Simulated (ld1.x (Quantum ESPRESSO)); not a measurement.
Values are calculated unless marked as measured or tabulated.
Hardness and transferability of assorted potentials

Generated with ld1.x 7.5 (TM, RRKJ, ultrasoft, PAW), atompaw 4.2 or ONCVPSP 4.0.1. The cutoff is in Ry: for ld1.x and atompaw files where the sum of valence levels is converged to 10 mRy in a Bessel basis, for ONCV files where the hardest occupied wave has 1 mHa per electron of residual kinetic energy. The error is the largest all-electron minus pseudo excitation energy over each file’s own test configurations (ionisations up to +4, promotions, holes and added fractions of an electron), all of which were solved. The labels leave out finer settings (local radius, basis sizes, second energies), which also bear on the numbers. Spin-polarised tests are not counted. The rows are a selection from randomly drawn settings: files with unsolved tests, undetermined cutoffs or missed reference levels are left out.

A true bound ghost makes a file unfit for plane-wave use even where its test errors are small: the radial tests pick states by their node count and pass the ghost by.

```tsv
element	potential	cutoff (Ry)	largest error (meV)	bound ghosts
Br	ultrasoft, PBE, scalar-relativistic, rc 1.55/1.75/0.95 (spd), local smoothed, core correction yes, reference 3d10 4s2 4p5	180	-5.9	s
Mo	TM, PBE, scalar-relativistic, rc 2.80/2.70/1.80 (spd), local s, core correction no, reference 4d5 5s1 5p0	40	-201	none
Po	TM, PBE, fully relativistic, rc 1.45/2.35 (sp), local s, core correction yes, reference 6s2 6p2	60	-158	d
```

Question: Fill in the row for Pd: TM, LDA (PZ), scalar-relativistic, rc 0.95/1.10/1.95 (spd), local s, core correction no, reference 4s2 4p6 4d7 5s0 5p0.

Answer: cutoff 160 Ry, largest error +122 meV, bound ghosts: none.

Question: Fill in the row for Cd: ultrasoft, BP86, fully relativistic, rc 2.70/2.60/2.95 (spd), local smoothed, core correction yes, reference 5s1.5 5p0.5.

Answer: cutoff 6 Ry, largest error -156 meV, bound ghosts: d5/2, d3/2.

Question: Fill in the row for C: PAW, PBEsol, scalar-relativistic, rc 0.90/2.60/2.25 (spd), local smoothed, core correction yes, reference 2s2 2p2.

Answer: cutoff 40 Ry, largest error -13 meV, bound ghosts: none.

Cost: 6 timed runs behind this took 1.8 to 3.6 s of wall time each (median 1.9 s), on one thread (processor not recorded).
